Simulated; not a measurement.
Correlation energies from several functionals, in hartree. Species: Cs48+ [He] 2s2 2p3; Pr5+ [Xe]. Method: non-relativistic Kohn-Sham, PBE, spin-polarised, spherical densities, point nucleus; computed with a radial shooting solver on a logarithmic mesh with Libxc functionals. Every spin shell is full or empty, so the densities are truly spherical. Functionals are evaluated on that one density, not self-consistently.

| functional | Cs48+ | Pr5+ |
|---|---|---|
| PW92 | -0.85999 | -5.4508 |
| Wigner | -0.30056 | -2.9202 |
| Chachiyo | -0.83686 | -5.3850 |
| PBE | -0.22850 | -3.0453 |
| PBEsol | -0.28417 | -3.4398 |
| P86 | -0.52648 | -3.4592 |
| TPSS | -0.23453 | -3.0470 |
| revTPSS | -0.23859 | -3.0785 |
| r2SCAN | -0.24234 | -3.0575 |
| B95 | -0.40514 | -3.7892 |
| Tao-Mo | -0.20261 | -2.9506 |

Of two timed runs behind this, the shorter took 0.13 s of wall time and the longer 0.32 s, on one thread (processor not recorded).
